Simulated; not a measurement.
Np85+, 8 electrons, occupied as [He] 2s2 2p4.

Method: scalar-relativistic Kohn-Sham, BLYP, spin-polarised, spherical densities, finite nucleus; open shells are filled with parallel spins first (spin-orbit coupling, left out, can overturn this in heavy ions); Fermi nuclear charge, rms radius 5.7436 fm; computed with a radial shooting solver on a logarithmic mesh with Libxc functionals.

Energy parts (hartree):
| part | energy |
|---|---|
| total | -16557.6369 |
| kinetic | 21050.9575 |
| electron-nucleus | -38196.0853 |
| Hartree | 742.6883 |
| exchange-correlation | -155.1974 |

Orbitals (lengths in bohr, moments of r in powers of bohr; r(max) is where P^2 peaks; r(90%) holds 90 % of the orbital's charge):
orbital  occ.  eigenvalue (hartree)    r(max)  r(90%)  <1/r>
1s up       1             -4740.700  0.007967  0.0249  125.1
1s down     1             -4739.135  0.007965  0.0249  125.2
2s up       1             -1156.181   0.04693  0.0861  30.17
2s down     1             -1153.525   0.04695  0.0862  30.14
2p up       3             -1018.065   0.03994  0.0834  25.08
2p down     1             -1015.075   0.03998  0.0835  25.06
3s up       0             -482.4841    0.1263   0.195  12.12
3s down     0             -481.7400    0.1265   0.196  12.09
3p up       0             -442.4116    0.1266   0.200  10.67
3p down     0             -441.6553    0.1269   0.200  10.64

The highest occupied level is 2p down at -27622 eV. Summed over all electrons, <r^2> = 0.02057 bohr^2, which gives a Langevin (diamagnetic) susceptibility term of -0.0163 x 10^-6 cm^3/mol. The density falls to 0.001 e/bohr^3 at r = 0.25 bohr.

The run behind this needed 0.08 s of wall time on one thread (processor not recorded).
